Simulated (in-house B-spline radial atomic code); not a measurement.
Whole-atom quantities along the 8-electron series, configuration [He] 2s2 2p4. Breit and QED terms are first order and not part of the total energy; the density at the nucleus is averaged over the nuclear charge. Computed with a B-spline radial code for spherical atoms: Dirac-Hartree-Fock, average of the configuration, finite nuclei.

For ions that NIST doesn't list, the configuration is carried over from the isoelectronic series.

```csv
ion,Z,E/Z² (Eh),Σ<r²> (bohr²),n(0)/Z³ (bohr⁻³),Lamb diamagnetic shielding (ppm),repulsion over attraction,Breit energy (eV),vacuum polarisation (eV),Dirac less non-relativistic energy (Eh)
Pu86+,94,-1.9278,0.019615,7.2584,7614.62,0.015302,643.74,-234.38,-2096.67
Am87+,95,-1.9354,0.019063,7.6216,7761.39,0.015091,667.98,-249.37,-2204.46
Cm88+,96,-1.9432,0.018527,8.0931,7912.8,0.014882,693.05,-265.63,-2317.72
Bk89+,97,?,?,?,?,?,?,?,?
Cf90+,98,-1.9593,0.017506,8.9452,8225.71,0.014475,745.48,-300.81,-2558.48
Es91+,99,-1.9677,0.01702,9.4202,8388.6,0.014275,772.97,-320.18,-2687.08
Fm92+,100,-1.9762,0.016548,9.894,8555.64,0.014078,801.3,-340.72,-2821.2
Md93+,101,?,?,?,?,?,?,?,?
No94+,102,-1.9939,0.015647,11.005,8905.04,0.013691,860.82,-386.29,-3108.29
Lr95+,103,-2.003,0.015217,11.558,9086.82,0.013501,891.98,-411.16,-3261.09
Rf96+,104,-2.0125,0.014799,12.208,9274.9,0.013312,924.23,-437.99,-3421.24
Db97+,105,-2.0222,0.014393,12.903,9468.91,0.013126,957.54,-466.69,-3588.6
Sg98+,106,-2.0321,0.013999,13.646,9669.19,0.012941,991.97,-497.38,-3763.52
Bh99+,107,-2.0424,0.013616,14.441,9876.1,0.012758,1027.56,-530.24,-3946.36
Hs100+,108,-2.0529,0.013244,15.321,10090.5,0.012576,1064.4,-565.58,-4137.75
Mt101+,109,-2.0636,0.012883,16.128,10310.3,0.012398,1102.35,-602.69,-4336.62
Ds102+,110,?,?,?,?,?,?,?,?
Rg103+,111,-2.0861,0.01219,18.09,10776.1,0.012044,1182.45,-686.05,-4763.44
Cn104+,112,-2.0979,0.011857,19.167,11021.7,0.01187,1224.63,-732.25,-4991.5
Fl106+,114,-2.1225,0.011219,21.578,11541.9,0.011524,1313.62,-835.23,-5479.8
Mc107+,115,-2.1354,0.010912,22.977,11818.5,0.011352,1360.66,-892.95,-5741.65
Lv108+,116,-2.1487,0.010614,24.405,12105.1,0.011183,1409.37,-954.51,-6014.99
Ts109+,117,-2.1624,0.010323,25.995,12404.6,0.011014,1460.01,-1021.15,-6301.71
Og110+,118,-2.1766,0.01004,27.706,12716.9,0.010846,1512.61,-1092.93,-6602.01
```

Question: Fill in the row of Bk89+.

Answer: E/Z² (Eh): -1.9512; Σ<r²> (bohr²): 0.018008; n(0)/Z³ (bohr⁻³): 8.5193; Lamb diamagnetic shielding (ppm): 8067.36; repulsion over attraction: 0.014677; Breit energy (eV): 718.87; vacuum polarisation (eV): -282.71; Dirac less non-relativistic energy (Eh): -2435.55.

Question: Fill in the row of Md93+.

Answer: E/Z² (Eh): -1.9849; Σ<r²> (bohr²): 0.016091; n(0)/Z³ (bohr⁻³): 10.432; Lamb diamagnetic shielding (ppm): 8727.82; repulsion over attraction: 0.013883; Breit energy (eV): 830.59; vacuum polarisation (eV): -362.76; Dirac less non-relativistic energy (Eh): -2961.59.

Question: Fill in the row of Ds102+.

Answer: E/Z² (Eh): -2.0747; Σ<r²> (bohr²): 0.012532; n(0)/Z³ (bohr⁻³): 17.035; Lamb diamagnetic shielding (ppm): 10538.4; repulsion over attraction: 0.012221; Breit energy (eV): 1141.66; vacuum polarisation (eV): -642.67; Dirac less non-relativistic energy (Eh): -4544.88.

Question: With what power of Z does the column «Dirac less non-relativistic energy (Eh)» change over this range?

Answer: A fit of the logarithm of its size against log Z from Z = 94 to 118 has slope 5.04. An unscreened hydrogenic electron would give 4 at low Z; screening and relativity both raise the apparent power.

Timing: 48 timed runs behind this took 0.02 to 0.6 s of wall time each (median 0.1 s), on one thread (processor not recorded).
